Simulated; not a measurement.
A set of 12 reactions (atomization), with CCSD(T)/CBS values in kJ/mol:

| reaction | ΔE |
| --- | --- |
| `F[Si]1(Cl)C[SiH2]1` → C• + Cl• + F• + 4 H• + 2 Si• | 3164.9 |
| `C=C=NC(=N)Cl` → 3 C• + Cl• + 3 H• + 2 N• | 3705.9 |
| `C=CCN` → 3 C• + 7 H• + N• | 4283.3 |
| `[Cl][Sb]([SeH])[TeH]` → Cl• + 2 H• + Sb• + Se• + Te• | 1391.9 |
| `C[SiH2]CF` → 2 C• + F• + 7 H• + Si• | 3904.1 |
| `ClCCCl` → 2 C• + 2 Cl• + 4 H• | 2802.5 |
| `F[SiH2]OCI` → C• + F• + 4 H• + I• + O• + Si• | 3214.5 |
| `C[O][Ge]([CH3])([F])[SH]` → 2 C• + F• + Ge• + 7 H• + O• + S• | 4759.7 |
| `C1=C[Se]1` → 2 C• + 2 H• + Se• | 1822.2 |
| `N[SiH]N`• → 5 H• + 2 N• + Si• | 2592.4 |
| `N=CC[SiH3]` → 2 C• + 7 H• + N• + Si• | 3966.6 |
| `N=C=C([SiH3])[SeH]` → 2 C• + 5 H• + N• + Se• + Si• | 3532.0 |

Isolated molecules relaxed with PBE0-D4/def2-TZVP; ΔE leaves out vibrations. CCSD(T)/CBS adds triple-zeta CCSD(T) − MP2 to the extrapolated MP2 energy (def2 sets, frozen cores). Small cases extrapolate CCSD(T) itself. DFT in def2-TZVPP. B3LYP here is the variant with VWN-RPA as its local correlation; programs differ in this. Open shells (•) are unrestricted, without spin–orbit coupling. Spin–orbit coupling would lower the free atoms: a little for C, Cl, F, O, S, Si; clearly for Ge, Se; strongly for I, Te. def2 core potentials past Kr. For Ge, I, Sb, Se, Te outer-core shells are correlated without core-valence functions, so the limit isn't a true one: a few kJ/mol of doubt a bond, and 10 to 20 or more in all where bonds break to atoms. Scalar relativity is left out up to krypton. Each species was taken in one conformer, which may not be the lowest.

Question: Give the mean, mean absolute and largest difference (level minus CCSD(T)/CBS, kJ/mol) for: PBE0-D4, B3LYP-D4, ωB97X-V, PBE, PBE0, HF/def2-TZVPP, SCS-MP2/def2-TZVPP, CCSD/def2-TZVPP, CCSD(T)/def2-TZVPP, HF/def2-QZVPP, SCS-MP2/def2-QZVPP, HF/CBS(def2), MP2/CBS(def2), CCSD/CBS(def2). (Best estimate.)

Answer: Computed: 
```tsv
level	mean	mean absolute	largest
PBE0-D4	6.1	28.1	95.8
B3LYP-D4	-0.5	24.2	57.1
ωB97X-V	8.6	15.6	37.7
PBE	58.5	58.6	236.0
PBE0	-10.9	32.2	78.7
HF/def2-TZVPP	-963.7	963.7	-1338.8
SCS-MP2/def2-TZVPP	-57.2	57.2	-108.6
CCSD/def2-TZVPP	-156.1	156.1	-226.8
CCSD(T)/def2-TZVPP	-98.1	98.1	-124.3
HF/def2-QZVPP	-957.9	957.9	-1334.1
SCS-MP2/def2-QZVPP	8.0	15.5	46.2
HF/CBS(def2)	-957.0	957.0	-1333.3
MP2/CBS(def2)	56.5	56.5	131.2
CCSD/CBS(def2)	-58.5	58.5	-102.5
```

The largest T1 diagnostic in the set is 0.015, for `C=C=NC(=N)Cl` (customary mark 0.02).

CCSD(T)/CBS is a level of theory with its own doubt, and the functionals carry their triple-zeta basis error, so these figures describe this set and don't rank the functionals.

Wall-clock times of runs on species here (5 to 13 atoms): PBE0-D4/def2-TZVPP single point (12 runs), 1.9 to 13 s each on 2 to 4 threads, plus one NVIDIA H100 GPU for one of the runs; B3LYP-D4/def2-TZVPP single point (12 runs), 2.4 to 11 s each on 2 to 4 threads, plus one NVIDIA H100 GPU for one of the runs; CCSD(T)/def2-QZVPP single point, 18 s on one NVIDIA H100 GPU, with 2 threads; MP2/def2-QZVPP single point (11 runs), 9 to 37 s each on 2 to 4 threads, plus one NVIDIA H100 GPU for one of the runs; CCSD(T)/def2-TZVPP single point (12 runs), 7 s to 8.8 min each on 2 to 4 threads, plus one NVIDIA H100 GPU for 2 of the runs; PBE0-D4/def2-TZVP vibrational analysis (9 runs), 25 s to 4 min each on 2 to 4 threads. They ran on various AMD EPYC, Arm Neoverse and Intel Xeon processors (where recorded). Some hosts and some GPUs were shared with other jobs. The program was a development build.
